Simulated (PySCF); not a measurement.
# Diatomics of Sn with the halogens

PBE0 with double-zeta basis sets in PySCF, for the lowest determinant that a PBE0 search found; no spin–orbit coupling. De refers to high-spin ground-configuration atoms. A positive dipole means M(−)Sn(+).

```json
{"M": "F", "basis": "x2c-SVPall", "state (unpaired electrons)": "doublet (π ↑)", "Re (Å)": "1.959", "ωe (cm⁻¹)": "613", "De (eV)": "4.69", "μ (D)": "2.61"}
{"M": "Cl", "basis": "x2c-SVPall", "state (unpaired electrons)": "doublet (π ↑)", "Re (Å)": "2.387", "ωe (cm⁻¹)": "360", "De (eV)": "3.87", "μ (D)": "2.57"}
{"M": "Br", "basis": "def2-SVP", "state (unpaired electrons)": "doublet (π ↑)", "Re (Å)": "2.539", "ωe (cm⁻¹)": "246", "De (eV)": "3.49", "μ (D)": "2.61"}
{"M": "I", "basis": "def2-SVP", "state (unpaired electrons)": "doublet (π ↑)", "Re (Å)": "2.735", "ωe (cm⁻¹)": "197", "De (eV)": "3.03", "μ (D)": "2.42"}
{"M": "At", "basis": "def2-SVP", "state (unpaired electrons)": "doublet (π ↑)", "Re (Å)": "2.820", "ωe (cm⁻¹)": "171", "De (eV)": "2.81", "μ (D)": "2.03"}
```

The shortest bond is that of SnF (1.959 Å), the longest that of SnAt (2.820 Å).

The rows differ in basis set, which adds steps of its own.

Down a group the atoms grow and get heavier, so bonds lengthen and wavenumbers fall; this series shows no clear exception.

These are scalar-relativistic numbers at best; spin–orbit coupling would shift them, the dissociation energy most. States were picked by a PBE0 search and need not be the measured ground states.
